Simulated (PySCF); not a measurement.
# Field gradients at the hydrogen positions

Compound: C7H13P.
Numbering: `[CH3:1][C:2]#[C:3][PH:4][CH2:5][CH:6]([CH3:7])[CH3:8]` (hydrogens: H9, H10, H11 on C1; H12 on P4; H13, H14 on C5; H15 on C6; H16, H17, H18 on C7; H19, H20, H21 on C8)

Geometry (GFN2-xTB, Å), atoms numbered from 1 in this order:
```xyz
21
C7H13P angstrom
C      3.874   -0.421   -0.328
C      2.609   -0.332    0.366
C      1.546   -0.315    0.934
P      0.024   -0.078    1.795
C     -1.139   -0.929    0.596
C     -1.757    0.017   -0.435
C     -0.676    0.689   -1.275
C     -2.626    1.066    0.251
H      4.179   -1.463   -0.431
H      4.640    0.119    0.229
H      3.784    0.022   -1.321
H      0.184   -1.228    2.590
H     -1.936   -1.372    1.202
H     -0.599   -1.738    0.097
H     -2.392   -0.583   -1.100
H     -1.122    1.308   -2.050
H     -0.053    1.320   -0.641
H     -0.037   -0.054   -1.748
H     -3.425    0.595    0.820
H     -3.072    1.734   -0.483
H     -2.019    1.660    0.934
```

Level: PBE0/pcSseg-1 (PySCF, non-relativistic); Q(2H) = 0.00286 b; rigid geometry, the same for H and D, with no vibrational averaging.

Question: Rank these positions by the coupling χzz of a deuteron there, largest first.
A. H13 (methylene hydrogen)
B. H15 (methine hydrogen)
C. H20 (methyl hydrogen)
D. H11 (methyl hydrogen)
E. H12 (P–H hydrogen)

Answer: C (213 kHz), D (207 kHz), A (203 kHz), B (196 kHz), E (126 kHz).

Tabulate Vzz, the asymmetry η and χzz = 234.96 MHz × Q × Vzz for every hydrogen position.

```json
{"atom": "H9", "bonded to": "C1", "bond length (Å)": "1.090", "Vzz (au)": "0.3074", "η": "0.02", "χzz (kHz)": "207"}
{"atom": "H10", "bonded to": "C1", "bond length (Å)": "1.090", "Vzz (au)": "0.3078", "η": "0.02", "χzz (kHz)": "207"}
{"atom": "H11", "bonded to": "C1", "bond length (Å)": "1.090", "Vzz (au)": "0.3078", "η": "0.02", "χzz (kHz)": "207"}
{"atom": "H12", "bonded to": "P4", "bond length (Å)": "1.408", "Vzz (au)": "0.1876", "η": "0.09", "χzz (kHz)": "126"}
{"atom": "H13", "bonded to": "C5", "bond length (Å)": "1.095", "Vzz (au)": "0.3014", "η": "0.02", "χzz (kHz)": "203"}
{"atom": "H14", "bonded to": "C5", "bond length (Å)": "1.094", "Vzz (au)": "0.3019", "η": "0.02", "χzz (kHz)": "203"}
{"atom": "H15", "bonded to": "C6", "bond length (Å)": "1.098", "Vzz (au)": "0.2923", "η": "0.01", "χzz (kHz)": "196"}
{"atom": "H16", "bonded to": "C7", "bond length (Å)": "1.088", "Vzz (au)": "0.3164", "η": "0.02", "χzz (kHz)": "213"}
{"atom": "H17", "bonded to": "C7", "bond length (Å)": "1.090", "Vzz (au)": "0.3078", "η": "0.04", "χzz (kHz)": "207"}
{"atom": "H18", "bonded to": "C7", "bond length (Å)": "1.088", "Vzz (au)": "0.3149", "η": "0.03", "χzz (kHz)": "212"}
{"atom": "H19", "bonded to": "C8", "bond length (Å)": "1.088", "Vzz (au)": "0.3155", "η": "0.02", "χzz (kHz)": "212"}
{"atom": "H20", "bonded to": "C8", "bond length (Å)": "1.088", "Vzz (au)": "0.3167", "η": "0.02", "χzz (kHz)": "213"}
{"atom": "H21", "bonded to": "C8", "bond length (Å)": "1.089", "Vzz (au)": "0.3070", "η": "0.02", "χzz (kHz)": "206"}
```

Average by the element that carries the hydrogen.

on C: 207 kHz over 12 positions, mean bond length 1.091 Å; on P: 126 kHz over 1 position, mean bond length 1.408 Å.

How does χzz go with the bond length over the 12 C–H bonds?

A straight-line fit has a slope of -14.4 kHz for each 0.01 Å, with a correlation coefficient of -0.96, over lengths from 1.088 to 1.098 Å. The longer bonds have the smaller couplings here.

Geometry: GFN2-xTB, one conformer, isolated molecule. GFN2-xTB bond lengths can be off by several hundredths of an ångström, more for odd bonds, and the gradients follow them. A larger basis could move these couplings by a tenth or more.

Run time: the PBE0/pcSseg-1 NMR shielding run behind this (21 atoms in its input) took 87 s of wall time on one thread (processor not recorded).
